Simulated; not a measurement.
Reactions of CH6OSiZn, SMILES `[SiH3]O[CH2][ZnH]`.

Calculated with an electronic-structure code (gas phase, PBE0-D4/def2-TZVP geometries, no zero-point term in ΔE). CCSD(T)/CBS adds triple-zeta CCSD(T) − MP2 to the extrapolated MP2 energy (def2 sets, frozen cores). This one scheme is used for every species. DFT in def2-TZVPP. For Ge outer-core shells are correlated without core-valence functions, which leaves a few kJ/mol of doubt a bond. Scalar relativity is left out up to krypton. Each species was taken in one conformer, which may not be the lowest.

```csv
reaction,MP2/CBS(def2) (kJ/mol),r2SCAN-D4 (kJ/mol),PBE-D4 (kJ/mol),B2PLYP (kJ/mol),CCSD(T)/CBS(def2) (kJ/mol)
`[SiH3]O[CH2][ZnH]` + `BNC` → `B[N](C)[ZnH]` + `CO[SiH3]`,-57,-54,-46,-53,-55
`[SiH3]O[CH2][ZnH]` + CH₃NH₂ → `N[CH2][ZnH]` + `CO[SiH3]`,1,2,2,2,2
`[SiH3]O[CH2][ZnH]` + silanol → `[SiH3][O][ZnH]` + `CO[SiH3]`,-114,-111,-98,-115,-113
`[SiH3]O[CH2][ZnH]` + `CO[SiH](O)F` → `CO[SiH](F)O[SiH3]` + `O[CH2][ZnH]`,-6,-9,-8,-8,-8
`[SiH3]O[CH2][ZnH]` + `[SiH3]P` → `[SiH3]P[SiH3]` + `O[CH2][ZnH]`,68,61,47,74,67
`[SiH3]O[CH2][ZnH]` + CH₃SH → `[SiH3]OCCS` + `[ZnH2]`,-4,-8,-5,-5,-7
`[SiH3]O[CH2][ZnH]` + CH₃SH → `CS[CH2][ZnH]` + silanol,-80,-69,-67,-62,-70
`[SiH3]O[CH2][ZnH]` + H₂ → `CO[SiH3]` + `[ZnH2]`,-41,-51,-46,-55,-48
`[SiH3]O[CH2][ZnH]` + `[OH][GeH]` → `[SiH3][O][GeH]` + `O[CH2][ZnH]`,5,5,4,4,4
`[SiH3]O[CH2][ZnH]` + `BN[SiH2]C` → `BN([SiH3])[SiH2]C` + `O[CH2][ZnH]`,53,54,48,61,53
```

Largest T1 diagnostic: 0.016, for `[ZnH2]`.

Wall-clock times of runs on species here: PBE0-D4/def2-TZVP vibrational analysis (20 runs), 0.15 s to 4.7 min each. They ran on 2 to 4 threads of various AMD EPYC, Arm Neoverse and Intel Xeon processors (where recorded), plus one NVIDIA H100 GPU for one of the runs. Some shared hosts and GPUs; development build.
